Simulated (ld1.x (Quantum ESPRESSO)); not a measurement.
**erbium (Er) ultrasoft: all-electron and pseudo phase curves**

| Quantity | Value |
| --- | --- |
| Element | erbium (Er) |
| Generator | ld1.x (Quantum ESPRESSO) 7.5 |
| Type | ultrasoft |
| Functional | PBE |
| Relativity | fully relativistic |
| Frozen core | [Kr] 4d10 4f11 |
| Valence charge | 11 |
| Reference configuration | 5s2 5p6 5d1 6s2 6p0 |
| Partial waves | 5s (bound): rcut 1.60, rcutus 1.80 bohr; 6s (bound): rcut 1.60, rcutus 1.80 bohr; 5p (bound): rcut 2.10, rcutus 2.35 bohr; 6p (bound, empty): rcut 2.10, rcutus 2.35 bohr; 5d (bound): rcut 1.95, rcutus 2.75 bohr; 5d channel at 1.2 Ry: rcut 1.95, rcutus 2.75 bohr |
| Local potential | all-electron potential smoothed inside 1.35 bohr (lloc = -1) |
| Core correction | a·sin(br)/r model core, default radius (core density twice the valence density) |
| Augmentation charge | PSQ, radius 1.15 bohr |

Open shells are filled in proportion to 2j + 1 (rel_dist='average').

The phase is arctan(r·u′/u) with u = r·R(r), unwrapped; energies in Ry, scanned from -6 to 5 Ry. A pole is an energy at which the radial function vanishes at the test radius. The pseudo phase is shifted by a multiple of π to meet the all-electron one at the reference energy, and phase errors are pseudo minus all-electron; the curves can meet again beyond the range given. Levels narrower than the energy grid can be missing from the lists of poles.

| channel | radius (bohr) | reference energy (Ry) | poles, all-electron | poles, pseudo | unbroken range about the reference energy with phases within 0.05 rad | phase error 1 Ry above the reference energy (rad) |
| --- | --- | --- | --- | --- | --- | --- |
| s | 3.00 | -0.32 | -4.09, 1.85 | -4.09, 1.83, 3.83 | below 3.3 | -0.001 |
| p1/2 | 3.00 | -0.11 | -2.42, 2.88 | -3.62, -2.42, 2.26 | -3.5 to 0.5 | -0.062 |
| p3/2 | 3.00 | -0.09 | -1.97, 3.28 | -5.11, -1.97, 2.63 | -5.0 to 0.7 | -0.066 |
| d3/2 | 3.00 | -0.17 | 0.43 | 0.42, 4.16 | below 2.1 | -0.001 |
| d5/2 | 3.00 | -0.14 | 0.49 | 0.49, 4.40 | below 2.2 | -0.000 |

The ghost test of this file was not conclusive. Its overlap operator is not positive definite in a basis up to 400 Ry (lowest eigenvalue p1/2 -0.32, p3/2 -0.23, d3/2 -0.41, d5/2 -0.15), so the file is unfit for use: the generalised eigenproblem breaks down once the basis is large enough, and its test numbers describe a broken file.

Phases in the s channel:

| E (Ry) | all-electron | pseudo |
| --- | --- | --- |
| -6.00 | 1.422 | 1.422 |
| -5.74 | 1.418 | 1.418 |
| -5.48 | 1.413 | 1.413 |
| -5.22 | 1.407 | 1.407 |
| -4.96 | 1.400 | 1.400 |
| -4.70 | 1.391 | 1.391 |
| -4.44 | 1.375 | 1.375 |
| -4.18 | 1.257 | 1.257 |
| -3.92 | -1.724 | -1.724 |
| -3.66 | -1.751 | -1.751 |
| -3.40 | -1.766 | -1.766 |
| -3.14 | -1.779 | -1.779 |
| -2.88 | -1.793 | -1.793 |
| -2.62 | -1.809 | -1.809 |
| -2.36 | -1.828 | -1.828 |
| -2.10 | -1.851 | -1.851 |
| -1.84 | -1.880 | -1.880 |
| -1.58 | -1.919 | -1.919 |
| -1.32 | -1.973 | -1.973 |
| -1.06 | -2.054 | -2.054 |
| -0.80 | -2.189 | -2.189 |
| -0.54 | -2.444 | -2.444 |
| -0.28 | -2.965 | -2.965 |
| -0.02 | -3.690 | -3.690 |
| 0.24 | -4.152 | -4.152 |
| 0.50 | -4.377 | -4.378 |
| 0.76 | -4.501 | -4.502 |
| 1.02 | -4.579 | -4.579 |
| 1.28 | -4.632 | -4.634 |
| 1.54 | -4.673 | -4.675 |
| 1.80 | -4.706 | -4.708 |
| 2.06 | -4.734 | -4.738 |
| 2.32 | -4.760 | -4.765 |
| 2.58 | -4.785 | -4.792 |
| 2.84 | -4.810 | -4.822 |
| 3.10 | -4.836 | -4.860 |
| 3.36 | -4.866 | -4.926 |
| 3.62 | -4.902 | -5.355 |
| 3.88 | -4.947 | -7.908 |
| 4.14 | -5.010 | -8.027 |
| 4.40 | -5.104 | -8.112 |
| 4.66 | -5.266 | -8.221 |
| 4.92 | -5.592 | -8.408 |

Run time: the run behind this needed 1.9 s of wall time on one thread (processor not recorded).
